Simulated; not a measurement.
Reactions of C2H5NOSn, SMILES `C#C[O][SnH2][NH2]`.

Program: an electronic-structure code. Geometries: PBE0-D4/def2-TZVP. ΔE: electronic, gas phase. CBS: MP2 limit from def2 TZ/QZ plus the TZ coupled-cluster correction, frozen cores. This one scheme is used for every species. DFT in def2-TZVPP. B3LYP here is the variant with VWN-RPA as its local correlation; programs differ in this. def2 core potentials past Kr. For Se, Sn outer-core shells are correlated without core-valence functions, which leaves a few kJ/mol of doubt a bond. Scalar relativity is left out up to krypton. Each species was taken in one conformer, which may not be the lowest.

```tsv
reaction	CCSD(T)/CBS(def2) (kJ/mol)
`C#C[O][SnH2][NH2]` + CH₃OH → `C[O][SnH2][NH2]` + `C#CO`	38
`C#C[O][SnH2][NH2]` + NH₃ → `C#CN` + `[NH2][SnH2][OH]`	4
`C#C[O][SnH2][NH2]` + `N=CC[SiH3]` → `[NH2][SnH2][CH2][SiH3]` + `C#COC=N`	?
`C#C[O][SnH2][NH2]` + `[SiH3][SeH]` → `C#C[Se][SiH3]` + `[NH2][SnH2][OH]`	-21
```

(1) Fill in the missing values. (An estimate is asked.)

Largest T1 diagnostic: 0.015, for `C#COC=N`.

## Answers

(1) The calculation gave: `C#C[O][SnH2][NH2]` + `N=CC[SiH3]` → `[NH2][SnH2][CH2][SiH3]` + `C#COC=N`: +66.7 kJ/mol.

Wall-clock times of runs on species here (4 to 13 atoms): PBE0-D4/def2-TZVPP single point (12 runs), 0.45 to 4.2 s each; CCSD(T)/def2-TZVPP single point (12 runs), 1.6 s to 6 min each. They ran on 2 to 4 threads of various AMD EPYC and Arm Neoverse processors (where recorded). Some hosts were shared with other jobs. The program was a development build.
